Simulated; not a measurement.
Question: Coherent X-ray form factor from a spherical all-electron density. Calculated with a radial shooting solver on a logarithmic mesh with Libxc functionals: scalar-relativistic Kohn-Sham, LDA (Slater exchange, Perdew-Wang correlation), spin-unpolarised, spherical densities, finite nucleus; Fermi nuclear charge, rms radius of each element as measured or else 0.836 A^(1/3) + 0.57 fm.

| sin(theta)/lambda (1/angstrom) | f0 (electrons) |
|---|---|
| 0.05 | 86.195 |
| 0.1 | 82.290 |
| 0.15 | 77.997 |
| 0.2 | 73.715 |
| 0.25 | 69.573 |
| 0.3 | 65.697 |
| 0.4 | 58.864 |
| 0.5 | 53.013 |
| 0.6 | 47.904 |
| 0.8 | 39.608 |
| 1 | 33.342 |
| 1.25 | 27.248 |
| 1.5 | 22.497 |
| 2 | 16.533 |

The species is in the configuration that NIST lists as its ground one. Which atom or ion scatters so?

Answer: Neutral radium, [Rn] 7s2. Extrapolating in s^2 from the first two rows gives f0(0) = 87.5, near the electron count 88; among species with that count, the fall with angle is slower the higher Z, and the table is that of Z = 88; from so few rows the species is fixed only to a neighbour or two.

Timing: the calculation behind this took 7.4 s on one thread (processor not recorded).
